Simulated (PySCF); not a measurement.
Constitutional and geometric isomers with formula C3H7N. Gas-phase values, no solvent. One relaxed conformer stands for each flexible species; it need not be the lowest. Strings in code marks are SMILES.

The numbers are results of B3LYP-D3(BJ)/def2-TZVP // PBE0-D4/def2-TZVP in PySCF, not measurements. All candidates: neutral, multiplicity 1. B3LYP has the VWN-RPA correlation part, as in Gaussian. Delta-SCF ions had no search for a lower state. Excitations are Tamm–Dancoff values on a coarser integration grid. The basis has no diffuse functions, so Rydberg states are missing or too high.

The brightest of the four lowest singlets (TDA) is 7.49 eV and the vertical ionisation energy (Delta-SCF) is 9.24 eV. The S1 excitation (TDA) is 6.44 eV.

Say which member has these values.
(A) `C=NCC` (C–N–C–C torsion 122°)
(B) `C/C=C/N`
(C) `C=CNC` (C–C–N–C torsion 152°)
(D) `NC1CC1`

D, `NC1CC1`. The others give `C/C=C/N`: 6.80 eV, 7.92 eV, 5.36 eV; `C=NCC` (C–N–C–C torsion 122°): 7.90 eV, 9.66 eV, 5.00 eV; `C=CNC` (C–C–N–C torsion 152°): 6.33 eV, 7.92 eV, 5.53 eV
